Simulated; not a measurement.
Family: bare boron clusters. All species are isolated molecules in the gas phase. Each species was relaxed from one start; no search for lower structures was made at this level. Multiplicities of some members were assumed. Strings in code marks are SMILES.

Level of theory: the program with B3LYP-D3(BJ)/def2-SVPD // PBE0-D3(BJ)/def2-SVP. B3LYP has the VWN-RPA correlation part, as in Gaussian.

| species | vertical electron affinity (Delta-SCF) (eV) | vertical ionisation energy (Delta-SCF) (eV) | dipole moment (D) | HOMO–LUMO gap (eV) |
|---|---|---|---|---|
| B7+ (capped hexagon) | 7.70 | 15.07 | – | 3.21 |
| B8 wheel | – | – | 0.00 | – |
| B9- wheel | – | – | – | – |
| B12 (quasi-planar) | 1.94 | 8.78 | 1.94 | 3.56 |
| B19- (B6 wheel inside B13) | – | – | – | – |
| B20 double ring | 2.12 | 7.36 | 0.00 | 2.40 |
| B24 double ring | 2.69 | 7.23 | 0.00 | 1.93 |
| B36 (hexagon with a central hole) | 2.84 | 7.02 | 2.20 | 1.93 |
